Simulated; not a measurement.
CH₂NO, charge +1, singlet, geometry from GFN2-xTB of the parent state (a state made from the parent by changing its charge); B3LYP/6-31G*.

Here is a job for the program.
Input:
```yaml
crystal:
  periodic: [false, false, false]
  atoms:
    - {symbol: N, position_ang: [0.85986699, -0.69343707, -0.05411226]}
    - {symbol: C, position_ang: [-0.35523167, -0.27922787, 0.06401295]}
    - {symbol: O, position_ang: [-0.54050716, 0.94259611, -0.00329871]}
    - {symbol: H, position_ang: [1.58424477, 0.00217596, -0.19394028]}
    - {symbol: H, position_ang: [-1.14786635, -1.01351809, 0.21503810]}
basis:
  gaussian:
    orbitals: 6-31G*
hamiltonian:
  xc: b3lyp
total_charge: 1
```

It wrote (shortened):

```
Functional definition: B3LYP
566 factors; their error is unknown
mean field evaluation 1: about -4581.6968 eV, gradient 6.9e1 eV
mean field evaluation 2: about -4519.9570 eV, gradient 1.6e2 eV
mean field evaluation 4: about -4588.1891 eV, gradient 4.2e1 eV
mean field evaluation 8: about -4591.9748 eV, gradient 7.7e-1 eV
mean field evaluation 16: about -4591.9616 eV, gradient 2.1e-4 eV
mean field evaluation 32: about -4591.6836 eV, gradient 9.3e0 eV
mean field -4591.96158867 eV, -168.7514758404 hartree, gradient 9.3e-6 eV, S^2 0.000000; 1 other end points of the search recorded, 0 dependent functions left out
reference -4591.96171908 eV, -168.7514806327 hartree; 11, 11 occupied and 38, 38 virtual orbitals, 566 factors
Total energy: -4591.96171908 eV, -168.7514806327 hartree
```
